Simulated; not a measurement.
Species: Ne+. Configuration: [He] 2s2 2p5. Calculated with a radial shooting solver on a logarithmic mesh with Libxc functionals: Dirac Kohn-Sham, LDA (Slater exchange, Perdew-Wang correlation), spin-unpolarised, spherical densities, finite nucleus; open shells are shared between the two j in proportion to 2j + 1; Fermi nuclear charge, rms radius 3.0055 fm.

Unscreened Slater integrals over Kohn-Sham orbitals (hartree). Large and small components are both included.

\begin{tabular}{lr}
integral & value \\ \hline
F0(2p3/2,2p3/2) & 1.0506 \\
F2(2p3/2,2p3/2) & 0.46987 \\
F0(2p3/2,2p1/2) & 1.0518 \\
G2(2p3/2,2p1/2) & 0.47017 \\
F0(2p3/2,2s1/2) & 1.0448 \\
G1(2p3/2,2s1/2) & 0.62899 \\
F0(2p3/2,1s1/2) & 1.5178 \\
G1(2p3/2,1s1/2) & 0.17566 \\
F0(2p1/2,2p1/2) & 1.0531 \\
F0(2p1/2,2s1/2) & 1.0460 \\
G1(2p1/2,2s1/2) & 0.62933 \\
F0(2p1/2,1s1/2) & 1.5217 \\
G1(2p1/2,1s1/2) & 0.17650 \\
F0(2s1/2,2s1/2) & 1.0479 \\
F0(2s1/2,1s1/2) & 1.4931 \\
G0(2s1/2,1s1/2) & 0.11168 \\
F0(1s1/2,1s1/2) & 5.9382 \\
\end{tabular}

Time and hardware: the calculation behind this took 0.06 s on one thread (processor not recorded).
